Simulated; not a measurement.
Results of a calculation; reference values are marked as such.
The nuclear charge of neutral lawrencium is varied continuously with 103 electrons held in [Rn] 5f14 7s2 7p1. Level of theory: Dirac Kohn-Sham, PBEsol, spin-unpolarised, spherical densities, finite nucleus; open shells are shared between the two j in proportion to 2j + 1; Fermi nuclear charge, rms radius 5.95 fm (estimated from 0.836 A^(1/3) + 0.57 fm) (a radial shooting solver on a logarithmic mesh with Libxc functionals). By the Hellmann-Feynman theorem dE/dZ = E(electron-nucleus)/Z, the electronic potential at the nucleus (averaged over a nucleus of fixed radius).

Z       E (hartree)  E(electron-nucleus)/Z (hartree)   HOMO  e(HOMO) (eV)  <r> HOMO (bohr)
102.75  -37474.2258                         -971.822  7p3/2        -0.625            6.170
103     -37717.7719                         -976.550  7p3/2        -1.648            5.473
103.25  -37962.5024                         -981.298  7p3/2        -2.824            5.023
103.5   -38208.4224                         -986.067  7p3/2        -4.123            4.691
103.75  -38455.5376                         -990.858  7p3/2        -5.532            4.430
104     -38703.8536                         -995.674  7p3/2        -7.038            4.214

The central difference of E at Z = 103 is -976.553 hartree, to compare with the third column; the second derivative is -19 hartree.

Timing: 6 timed runs behind this needed 0.22 to 0.24 s of wall time each (median 0.23 s), on one thread (processor not recorded).
